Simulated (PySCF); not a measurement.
Here is a job for PySCF on tert-butyl chloride as a triplet, with one C–H bond stretched to 1.6 times its normal length.
```python
from pyscf import gto, scf, dft

mol = gto.M(
    atom='''
C    -0.29870000    1.42610000   -0.00900000
C     0.03130000   -0.01950000    0.33420000
C     1.35980000   -0.44630000   -0.27350000
C    -1.09450000   -0.95900000   -0.07370000
Cl    0.19950000   -0.12440000    2.13160000
H    -0.40810000    1.53000000   -1.08640000
H    -1.22760000    1.72970000    0.46690000
H     0.49440000    2.08950000    0.32670000
H     2.16100000    0.20780000    0.06090000
H     1.60270000   -1.46570000    0.01550000
H     1.29810000   -0.39630000   -1.35850000
H    -1.22680000   -0.92380000   -1.15290000
H    -2.02740000   -0.66720000    0.40190000
H    -0.72538000   -2.59404000    0.39030000
''',
    basis='sto-3g',
    spin=2,
    verbose=4,
)

mf = dft.UKS(mol)
mf.xc = 'camb3lyp'
mf.kernel()
mf.analyze()
```

### Question
Give the energy of the highest occupied alpha (majority-spin) orbital at the level CAMB3LYP/STO-3G run with PySCF.

### Answer
-3.47 eV

### Question
Estimate the <S^2> that CAMB3LYP/STO-3G returns for this input.

### Answer
2.003

### Question
Estimate the number of basis functions that CAMB3LYP/STO-3G returns for this input.

### Answer
38

These values belong to the state on which the SCF converged, which isn't shown to be the lowest.
